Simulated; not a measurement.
Reactions of `N[SiH](F)O[SiH](N)F`.

Isolated molecules relaxed with PBE0-D4/def2-TZVP; ΔE leaves out vibrations. CCSD(T)/CBS is the MP2 limit (def2-TZVPP, def2-QZVPP) plus CCSD(T) − MP2 in def2-TZVPP, frozen cores. This one scheme is used for every species, atoms too. Functionals use def2-TZVPP. No spin–orbit coupling; open shells (•) take unrestricted orbitals. Spin–orbit coupling would lower the free atoms: a little for F, O, Si. def2 core potentials past Kr. For Br, Sb, Sn outer-core shells are correlated without core-valence functions, so the limit isn't a true one: a few kJ/mol of doubt a bond, and 10 to 20 or more in all where bonds break to atoms. Scalar relativity is left out up to krypton. Each species was taken in one conformer, which may not be the lowest.

| reaction | PBE-D4 (eV) | CCSD/CBS(def2) (eV) | CCSD(T)/CBS(def2) (eV) |
| --- | --- | --- | --- |
| `N[Si@@H](F)O[Si@@H](N)F` → 2 F• + 6 H• + 2 N• + O• + 2 Si• | 53.60 | 52.73 | 53.48 |
| `N[Si@@H](F)O[Si@@H](N)F` + `C[NH][SnH3]` → `CN[SiH](N)F` + `N[SiH](F)[O][SnH3]` | 0.01 | 0.07 | 0.05 |
| `N[Si@@H](F)O[Si@@H](N)F` + `CBO` → `CBO[SiH](N)F` + `N[SiH](O)F` | 0.24 | 0.24 | 0.24 |
| `N[Si@@H](F)O[Si@@H](N)F` + `CCN` → `NC[SiH](N)F` + `CO[SiH](N)F` | 1.87 | 2.10 | 2.08 |
| `N[Si@@H](F)O[Si@@H](N)F` + `N[SiH2]N[SiH](N)O` → `N[Si@H](O)N[Si@@H](N)F` + `N[SiH2]O[SiH](N)F` | -0.04 | -0.01 | -0.02 |
| `N[Si@@H](F)O[Si@@H](N)F` + H₂O → `N[Si@H](F)O[Si@@H](N)O` + H–F | 0.40 | 0.45 | 0.43 |
| `N[Si@@H](F)O[Si@@H](N)F` + HBr → `N[SiH](F)Br` + `N[SiH](O)F` | 0.21 | 0.35 | 0.33 |
| `N[Si@@H](F)O[Si@@H](N)F` + `N[SiH](O)Cl` → `N[SiH](F)Cl` + `N[Si@H](F)O[Si@@H](N)O` | 0.00 | 0.02 | 0.01 |
| `N[Si@@H](F)O[Si@@H](N)F` → `N[Si]F` + `N[SiH](O)F` | 2.51 | 2.80 | 2.77 |
| `N[Si@@H](F)O[Si@@H](N)F` + `[OH][SbH2]` → `N[SiH](F)[O][SbH2]` + `N[SiH](O)F` | -0.04 | -0.01 | -0.03 |

Largest T1 diagnostic: 0.014, for `[OH][SbH2]`.

Wall times of runs on species here (2 to 15 atoms): PBE0-D4/def2-TZVPP single point (23 runs), 0.15 to 19 s each on 2 to 4 threads, plus one NVIDIA H100 GPU for 5 of the runs; PBE0-D4/def2-TZVP vibrational analysis (16 runs), 0.8 s to 3.4 min each on 2 to 4 threads. They ran on various AMD EPYC, Arm Neoverse and Intel Xeon processors (where recorded). Some hosts and some GPUs were shared with other jobs. The program was a development build.
